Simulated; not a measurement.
`CC(C)(C)[CH2][Ga]([F])[F]` + CH₃OH → `C[O][Ga]([F])[F]` + `CC(C)(C)C`  (ligand exchange at a Ga–C bond)

Calculated with an electronic-structure code (gas phase, PBE0-D4/def2-TZVP geometries, no zero-point term in ΔE). CBS: MP2 limit from def2 TZ/QZ plus the TZ coupled-cluster correction, frozen cores. This one scheme is used for every species. DFT in def2-TZVPP. For Ga outer-core shells are correlated without core-valence functions, which leaves a few kJ/mol of doubt a bond. Scalar relativity is left out up to krypton. Each species was taken in one conformer, which may not be the lowest.

```
          level  ΔE (kJ/mol)
         PBE-D4        -26.1
      revPBE-D4        -27.7
   CAM-B3LYP-D4        -37.1
         B2PLYP        -44.1
           PBE0        -33.3
        LC-ωPBE        -37.2
CCSD/def2-TZVPP        -42.1
 CCSD/CBS(def2)        -32.7
```

**Question.** What does CCSD(T)/CBS give? (An estimate is asked.)

**Answer.** The calculation gave: -30.3 kJ/mol. The listed levels differ from it by 4.2, 2.6, -6.8, -13.8, -3.0, -6.9, -11.8, -2.4 kJ/mol.

Largest T1 diagnostic among the species: 0.014.

The D4 term adds +8.8 kJ/mol with B3LYP and +5.1 kJ/mol with PBE0; it sums over pairs of atoms, weighted by their polarisabilities, and B3LYP, whose exchange is more repulsive, gets the larger term. In def2-TZVPP, CCSD(T) changes the Hartree–Fock value by +22.0 kJ/mol (the triples alone add +2.4 kJ/mol) and MP2 changes it by +21.8 kJ/mol.

B3LYP here is the variant with VWN-RPA as its local correlation; programs differ in this.

CCSD(T)/CBS has its own doubt, a few kJ/mol and more with outer-core shells, so smaller differences from it don't rank the levels.

Wall times of runs on species here (6 to 19 atoms): revPBE-D4/def2-TZVPP single point (4 runs), 1.1 to 15 s each on 2 to 4 threads, plus one NVIDIA H100 GPU for 2 of the runs; PBE0-D4/def2-TZVP vibrational analysis (2 runs), 29 s to 5.2 min each on 2 to 4 threads. The processor was AMD EPYC 7R13 (where recorded). Some hosts and some GPUs were shared with other jobs. The program was a development build.
